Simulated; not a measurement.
The mendelevium ion Md96+, 5 electrons, occupied as [He] 2s2 2p1 (the NIST ground configuration). All-electron calculation, Dirac Kohn-Sham, relativistic LDA (MacDonald-Vosko exchange, VWN5 correlation), spin-unpolarised, spherical densities, finite nucleus; open shells fill j = l - 1/2 first; Fermi nuclear charge, rms radius 5.89 fm (estimated from 0.836 A^(1/3) + 0.57 fm). Program: a radial shooting solver on a logarithmic mesh with Libxc functionals.

Normalised radial functions P(r) = r R(r) (large component), r in bohr:

```
   r/bohr * 1s1/2, o 2s1/2, + 2p1/2 (the largest magnitude, 7.34, reaches the edge; | marks zero, & curves that meet)
 0.000547                             |+  o    *
0.0006575                             |+  o     *
0.0007903                             |+   o     *
0.0009499                             |+    o      *
 0.001142                             |+    o       *
 0.001384                             | +    o        *
 0.001663                             | +    o         *
 0.001999                             | +     o          *
 0.002403                             |  +     o           *
 0.002888                             |  +     o            *
   0.0035                             |   +    o              *
 0.004207                             |   +     o              *
 0.005056                             |    +    o               *
 0.006078                             |     +  o                 *
 0.007306                             |      +o                  *
 0.008852                             |      o +                *
  0.01064                             |   o     +              *
  0.01279                             | o         +          *
  0.01537                           o |             +     *
  0.01863                       o     |              + *
  0.02239                    o        |            *  +
  0.02691                o            |        *       +
  0.03235             o               |     *          +
  0.03889            o                |   *           +
  0.04712             o               | *           +
  0.05664               o             |*         +
  0.06808                  o          *       +
  0.08183                     o       *    +
  0.09836                         o   *  +
   0.1192                           o *+
   0.1433                            o*+
   0.1722                             &
```

1s1/2: eigenvalue -158496 eV, 0 radial nodes, <r> = 0.0118 bohr, 90 % of the charge inside 0.0222 bohr. 2s1/2: eigenvalue -40203 eV, 1 radial node at r = 0.0141 bohr, <r> = 0.0474 bohr, 90 % of the charge inside 0.0755 bohr. 2p1/2: eigenvalue -39827 eV, 0 radial nodes, <r> = 0.0376 bohr, 90 % of the charge inside 0.0642 bohr.

Cost: the run behind this needed 0.03 s of wall time on one thread (processor not recorded).
